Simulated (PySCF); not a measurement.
A PySCF script (with the pyscf-properties extension) for the NMR shieldings of (Et2Ga-mu-SMe)2, on a PBE0-D3(BJ)/def2-SVP geometry:

```python
import basis_set_exchange as bse
import numpy as np
from pyscf import gto, dft
from pyscf.prop import nmr

atoms = """
Ga    0.573970   -0.507777    1.337550
C    -0.056638   -2.241606    2.054275
C     0.634586   -3.451599    1.433290
C     2.244272    0.426033    1.863671
C     3.462884   -0.494366    1.845345
S     0.549254   -0.701158   -1.076037
C     1.849092    0.464880   -1.590128
Ga   -1.442697    0.665648   -0.970539
C    -1.124400    2.357508   -1.953764
C    -1.046038    2.150031   -3.463929
C    -2.964784   -0.564723   -1.245855
C    -2.969452   -1.811896   -0.370995
S    -1.254528    1.058704    1.404711
C    -0.416036    2.674039    1.474695
H    -1.147248   -2.308339    1.917999
H     0.109532   -2.215531    3.145555
H     0.266364   -4.402651    1.853405
H     1.725267   -3.430245    1.592540
H     0.476973   -3.493248    0.343581
H     2.084220    0.826256    2.880442
H     2.414489    1.305671    1.221381
H     4.385597    0.022942    2.158154
H     3.650971   -0.910636    0.841714
H     3.331983   -1.355669    2.520197
H     2.816323    0.112221   -1.209665
H     1.661824    1.479397   -1.216766
H     1.883011    0.487410   -2.687107
H    -0.214787    2.859485   -1.584806
H    -1.959138    3.035385   -1.702810
H    -0.896261    3.096143   -4.011183
H    -1.965947    1.691206   -3.860976
H    -0.215438    1.481569   -3.744087
H    -3.888982    0.019372   -1.091583
H    -2.960339   -0.842211   -2.314638
H    -3.027049   -1.555027    0.699039
H    -2.055396   -2.412263   -0.510199
H    -3.824197   -2.473755   -0.588744
H    -1.125197    3.452819    1.167156
H     0.464749    2.707696    0.821876
H    -0.103301    2.861446    2.510094
"""
names = {"Ga": "pcSseg-2", "C": "pcSseg-1", "S": "pcSseg-1", "H": "pcSseg-1"}
basis = {el: gto.basis.parse(bse.get_basis(n, elements=[el], fmt="nwchem")) for el, n in names.items()}
mol = gto.M(atom=atoms, basis=basis, charge=0, verbose=0)
mf = dft.RKS(mol, xc="PBE0")
mf.grids.level = 2
mf.grids.alignment = dft.numint.BLKSIZE   # the property module wants whole blocks of grid points
mf.conv_tol = 1e-9
mf.kernel()

calc = nmr.RKS(mf)   # GIAO
C = mf.mo_coeff
Co = C[:, mf.mo_occ > 0]
resp = mf.gen_response(singlet=True, hermi=2)
def vind(x):   # induced exchange potential for any number of trial vectors
    d = np.einsum("pi,xij,qj->xpq", C, 2 * x.reshape(-1, C.shape[1], Co.shape[1]), Co, optimize=True)
    return np.einsum("xpq,pi,qj->xij", resp(d - d.transpose(0, 2, 1)), C, Co, optimize=True).ravel()
mo1, _ = nmr.rhf.solve_mo1(calc, with_cphf=vind)
sigma = calc.kernel(mo1)
for i, s in enumerate(sigma):   # ppm
    w = np.linalg.eigvalsh((s + s.T) / 2)
    print("%2d %-2s iso %8.1f  s11 %8.1f  s22 %8.1f  s33 %8.1f" % (i, mol.atom_pure_symbol(i), w.mean(), *w))
```

Task: Give the expected output.

Result: 
```
 0 Ga iso   1399.5  s11   1235.0  s22   1316.7  s33   1646.7
 1 C  iso    177.0  s11    168.7  s22    174.3  s33    188.1
 2 C  iso    172.2  s11    164.3  s22    167.1  s33    185.2
 3 C  iso    180.6  s11    168.0  s22    181.1  s33    192.7
 4 C  iso    172.5  s11    165.4  s22    166.4  s33    185.7
 5 S  iso    681.0  s11    620.1  s22    641.1  s33    781.8
 6 C  iso    170.7  s11    160.3  s22    163.4  s33    188.3
 7 Ga iso   1383.7  s11   1238.1  s22   1272.3  s33   1640.7
 8 C  iso    181.5  s11    167.8  s22    181.2  s33    195.6
 9 C  iso    173.3  s11    166.2  s22    167.1  s33    186.6
10 C  iso    177.8  s11    173.8  s22    177.4  s33    182.3
11 C  iso    171.9  s11    163.4  s22    170.4  s33    181.8
12 S  iso    664.0  s11    612.2  s22    634.2  s33    745.4
13 C  iso    169.6  s11    160.4  s22    164.1  s33    184.4
14 H  iso     30.6  s11     25.4  s22     30.3  s33     36.2
15 H  iso     30.7  s11     25.8  s22     28.5  s33     37.8
16 H  iso     30.0  s11     24.6  s22     26.3  s33     39.0
17 H  iso     30.3  s11     24.7  s22     29.7  s33     36.6
18 H  iso     30.0  s11     24.3  s22     31.5  s33     34.1
19 H  iso     31.0  s11     24.9  s22     30.3  s33     37.7
20 H  iso     30.4  s11     25.7  s22     31.0  s33     34.4
21 H  iso     29.8  s11     24.1  s22     26.4  s33     39.0
22 H  iso     30.3  s11     24.9  s22     30.6  s33     35.4
23 H  iso     30.0  s11     24.2  s22     29.3  s33     36.5
24 H  iso     29.1  s11     22.5  s22     27.7  s33     37.0
25 H  iso     28.8  s11     24.5  s22     28.2  s33     33.6
26 H  iso     29.1  s11     23.3  s22     25.9  s33     38.1
27 H  iso     30.4  s11     25.6  s22     31.0  s33     34.7
28 H  iso     31.0  s11     25.1  s22     29.9  s33     37.9
29 H  iso     29.9  s11     24.2  s22     26.4  s33     39.0
30 H  iso     30.2  s11     24.4  s22     29.1  s33     37.0
31 H  iso     30.4  s11     24.2  s22     31.4  s33     35.5
32 H  iso     31.0  s11     25.3  s22     29.0  s33     38.7
33 H  iso     30.7  s11     25.0  s22     29.5  s33     37.8
34 H  iso     30.2  s11     25.5  s22     30.8  s33     34.2
35 H  iso     30.2  s11     24.7  s22     31.4  s33     34.7
36 H  iso     29.9  s11     23.6  s22     27.2  s33     38.9
37 H  iso     29.4  s11     23.6  s22     26.6  s33     38.0
38 H  iso     29.1  s11     24.6  s22     29.0  s33     33.6
39 H  iso     29.3  s11     23.6  s22     26.1  s33     38.2
```

These numbers come from an equivalent density-fitted implementation of the same equations, which agrees with the script to about 0.01 ppm for H and up to a few tenths of a ppm for heavy atoms, so last digits may differ.

Task: Turn these shieldings into chemical shifts. Chemical shifts δ = σref − σ; 71Ga (1817.03 ppm) against [Ga(H2O)6]3+; TMS for 13C (184.41 ppm), 1H (31.27 ppm); CS2 for 33S (495.66 ppm), all at this level.

Result: Averaging equivalent atoms: Ga 0/7: 425; C 6/13: 14.3; C 2/4/9/11: 11.9; C 1/3/8/10: 5.2; S 5/12: -177; H 24/25/26/37/38/39: 2.15; H 16/17/18/21/22/23/29/30/31/34/35/36: 1.17; H 14/15/19/20/27/28/32/33: 0.55 ppm. 

Relativistic effects, spin–orbit coupling among them, are left out; they matter for Ga and for the light atoms bonded to it. The averaged Ga atoms aren't alike in the static structure (σ from 1384 to 1399 ppm); the average presumes fast exchange among these sites.

Size and cost of the density-fitted run: 474 basis functions; peak memory 5 GiB.

Run time: the PBE0/pcSseg-1 Ga:pcSseg-2 NMR shielding run behind this (40 atoms in its input) took 3.5 min of wall time on 2 threads of Intel Xeon 6975P-C. The host was shared with other jobs.
